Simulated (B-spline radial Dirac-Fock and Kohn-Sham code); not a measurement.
# Po³⁺: L2-M45M45 lines in intermediate coupling

System: the Po³⁺ ion, [Xe] 4f14 5d10 6s2 6p1.

Input of the calculation (task.json; shells as n, l, electrons):

```json
{"items": [{
  "Z": 84,
  "q": 3,
  "cfg": [[1, 0, 2], [2, 0, 2], [2, 1, 6], [3, 0, 2], [3, 1, 6], [3, 2, 10], [4, 0, 2], [4, 1, 6], [4, 2, 10], [4, 3, 14], [5, 0, 2], [5, 1, 6], [5, 2, 10], [6, 0, 2], [6, 1, 1]],
  "A": 209,
  "rrms": 5.5628,
  "do": ["binding", "quiet", "double"]
}]}
```

Command: `python xray_run.py task.json out`

These are calculated numbers from a B-spline atomic structure program; the model is Dirac-Fock (average of configuration) total-energy differences with a finite nucleus, the Breit interaction including its frequency dependence, and self-energy and vacuum-polarisation corrections. The two-hole levels come from diagonalising the Coulomb interaction among the jj configurations; intensities are independent-particle Coulomb rates. Kinetic energies are from the vacuum level. No correlation. Open outer shells are spectators and are not coupled to the holes.

```
kinetic energy (eV)  J  leading jj holes (weight)  leading LS term (weight)  intensity (%)
            10495.1  0                M4M4 (0.99)                ³P0 (0.52)            2.0
            10522.5  2                M4M4 (1.00)                ³F2 (0.62)           17.2
            10626.4  4                M4M5 (1.00)                ¹G4 (0.85)           67.8
            10627.6  1                M4M5 (1.00)                ³P1 (1.00)            1.1
            10632.7  2                M4M5 (1.00)                ³P2 (0.51)            1.3
            10643.8  3                M4M5 (1.00)                ³F3 (1.00)            8.4
            10723.3  0                M5M5 (0.99)                ¹S0 (0.52)            0.2
            10746.1  2                M5M5 (1.00)                ¹D2 (0.49)            1.6
            10755.9  4                M5M5 (1.00)                ³F4 (0.85)            0.4
```

The strongest line, by its leading LS label ¹G4, lies at 10626.4 eV. The mean weight of the leading component is 1.00 in jj and 0.71 in LS coupling, so jj labels describe these levels better.

Run: 95 s of CPU time on 1 thread of Intel(R) Xeon(R) Platinum 8259CL CPU @ 2.50GHz (shared host), peak memory 0.67 GiB.
